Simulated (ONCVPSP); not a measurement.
Plane-wave convergence, ONCV potential for Ce (Z = 58)

```
Element                 : cerium (Ce)
Generator               : ONCVPSP 4.0.1
Type                    : optimised norm-conserving Vanderbilt (ONCV)
Functional              : PBE
Relativity              : scalar-relativistic
Frozen core             : [Kr] 4d10
Valence charge          : 12
Reference configuration : 4f1 5s2 5p6 5d1 6s1.75 6p0.25
Partial waves           : 5s+6s: rc 2.90 bohr, ncon 5, nbas 10, qcut 4.6 1/bohr, 2 projectors; 5p+6p: rc 2.55 bohr, ncon 5, nbas 8, qcut 3.5 1/bohr, 2 projectors; 5d: rc 3.10 bohr, ncon 4, nbas 8, qcut 4.6 1/bohr, 3 projectors, debl 0.7 Ha; 4f: rc 1.20 bohr, ncon 4, nbas 8, qcut 12.1 1/bohr, 1 projector
Local potential         : polynomial inside 0.90 bohr (lpopt 5, dvloc0 1 Ha)
Core correction         : Teter function, fcfact 3.25, rcfact 1.8
```

Question: For each optimised wave give the share of its norm inside rc, the residual kinetic energy above qcut (Ha) and the cutoffs (Ha) for errors of 10, 1, 0.1 and 0.01 mHa per electron.

Answer:

```
         wave  norm inside rc  residual KE  10 mHa  1 mHa  0.1 mHa  0.01 mHa
           5s           0.988      1.8e-06     3.1    6.6      8.3       9.5
           6s           0.148      2.7e-06     1.9    6.3      8.3       9.7
           5p           0.897      6.3e-04     3.8    5.6     25.6      30.9
           6p           0.033      1.1e-04     2.6    4.0      6.8      21.2
           5d           0.636      2.5e-07     4.5    6.2      7.7       8.8
d projector 2           0.118      2.5e-07     4.5    6.3      7.8       8.9
d projector 3           0.245      5.4e-07     5.7    7.4      8.5       9.4
           4f           0.664      6.3e-04    62.1   71.0    172.5     232.7
```

The occupied waves need 71 Ha and 172 Ha for 1 and 0.1 mHa. Note: ghosts flagged at negative energy: s at -277.3 eV, p at -69.4 eV; GHOST(+) flagged for d at 123.0 eV. A true bound ghost makes a file unfit for plane-wave use.

The ONCVPSP run behind this took 5.3 s of wall time on one thread (processor not recorded).
